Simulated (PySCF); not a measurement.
C4H5Si, charge +1, singlet, geometry from GFN2-xTB (a state made from the parent by changing its charge). Base run: DF-HF/6-311G** in PySCF.

Input for PySCF:
```python
from pyscf import gto, scf

mol = gto.M(
    atom='''
C    -0.58722347   -1.34233071   -0.01665540
C     0.72483866   -1.11555901   -0.21402947
Si    1.00410649    0.74584399   -0.10262398
C    -0.82971314    1.03765891    0.22474809
C    -1.43890374   -0.16266385    0.22373427
H    -1.03131349   -2.32559879   -0.02655408
H     1.44215828   -1.89772711   -0.39860849
H     2.16313959    1.60676650   -0.22108212
H    -1.34834372    1.96741197    0.38902024
H    -2.49712141   -0.29530048    0.38717522
''',
    basis='6-311g**',
    charge=1,
    verbose=4,
)

mf = scf.RHF(mol)
mf = mf.density_fit(auxbasis='def2-universal-jkfit')
mf.kernel()
```

Each row names what was changed in the base input (with any setting that the change needs).

| change | basis functions | E (Eh) | HOMO (eV) | HOMO-LUMO gap (eV) |
|---|---|---|---|---|
| base | 128 | -443.02848 | -14.27 | 8.47 |
| basis = STO-3G | 34 | -437.86001 | -12.96 | 9.63 |
| basis = pcseg-0 | 59 | -442.17189 | -14.55 | 8.31 |
| basis = 3-21G | 59 | -440.60460 | -14.36 | 8.35 |
| basis = cc-pVDZ | 99 | -443.00082 | -14.26 | 8.49 |
| basis = pc-1 | 99 | -442.93471 | -14.35 | 8.41 |
| basis = 6-31G** | 99 | -442.98208 | -14.19 | 8.47 |
| basis = 6-31+G* | 104 | -442.97590 | -14.27 | 8.43 |
| basis = 6-311+G(2d,p) | 173 | -443.03986 | -14.23 | 8.48 |
| basis = pcseg-2 | 224 | -443.04300 | -14.28 | 8.48 |
| basis = pc-2 | 224 | -443.04886 | -14.28 | 8.49 |
| basis = cc-pV(T+d)Z | 229 | -443.05855 | -14.25 | 8.53 |
| basis = def2-TZVPD | 236 | -443.05609 | -14.25 | 8.51 |

Totals compare only among sets that treat the same electrons; sets with core potentials leave the core out.
